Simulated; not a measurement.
Results of a calculation; reference values are marked as such.
The gadolinium ion Gd3+, configuration [Xe] 4f7.

Level of theory: Dirac Kohn-Sham, PBEsol, spin-unpolarised, spherical densities, point nucleus; open shells are shared between the two j in proportion to 2j + 1; speed of light set to 685.18 atomic units (5 times the physical value, a model run) (a radial shooting solver on a logarithmic mesh with Libxc functionals).

Energy parts (hartree):
part                       energy
total                 -10834.7846
kinetic                10864.2095
electron-nucleus      -25684.5244
Hartree                 4220.6488
exchange-correlation    -235.1185

Orbitals (lengths in bohr, moments of r in powers of bohr; r(max) is where P^2 peaks):
1s1/2: occ. 2; eigenvalue (hartree) -1734.278; r(max) 0.01565; <1/r> 63.72
2s1/2: occ. 2; eigenvalue (hartree) -277.3665; r(max) 0.08586; <1/r> 14.82
2p1/2: occ. 2; eigenvalue (hartree) -263.9428; r(max) 0.06676; <1/r> 14.85
2p3/2: occ. 4; eigenvalue (hartree) -263.0505; r(max) 0.06698; <1/r> 14.79
3s1/2: occ. 2; eigenvalue (hartree) -61.93263; r(max) 0.2393; <1/r> 5.582
3p1/2: occ. 2; eigenvalue (hartree) -55.96071; r(max) 0.2266; <1/r> 5.522
3p3/2: occ. 4; eigenvalue (hartree) -55.77953; r(max) 0.2271; <1/r> 5.506
3d3/2: occ. 4; eigenvalue (hartree) -44.67313; r(max) 0.1812; <1/r> 5.405
3d5/2: occ. 6; eigenvalue (hartree) -44.62771; r(max) 0.1813; <1/r> 5.400
4s1/2: occ. 2; eigenvalue (hartree) -12.97154; r(max) 0.5461; <1/r> 2.381
4p1/2: occ. 2; eigenvalue (hartree) -10.63694; r(max) 0.5514; <1/r> 2.288
4p3/2: occ. 4; eigenvalue (hartree) -10.59697; r(max) 0.5524; <1/r> 2.282
4d3/2: occ. 4; eigenvalue (hartree) -6.44542; r(max) 0.5594; <1/r> 2.077
4d5/2: occ. 6; eigenvalue (hartree) -6.43705; r(max) 0.5597; <1/r> 2.075
5s1/2: occ. 2; eigenvalue (hartree) -2.51324; r(max) 1.268; <1/r> 0.9339
5p1/2: occ. 2; eigenvalue (hartree) -1.86855; r(max) 1.379; <1/r> 0.8335
5p3/2: occ. 4; eigenvalue (hartree) -1.86286; r(max) 1.382; <1/r> 0.8316
4f5/2: occ. 3; eigenvalue (hartree) -1.38640; r(max) 0.5556; <1/r> 1.580
4f7/2: occ. 4; eigenvalue (hartree) -1.38518; r(max) 0.5557; <1/r> 1.579

The highest occupied level is 4f7/2 at -37.693 eV. The density falls to 0.001 e/bohr^3 at r = 3.27 bohr.

Time and hardware: the run behind this took 0.21 s on one thread (processor not recorded).
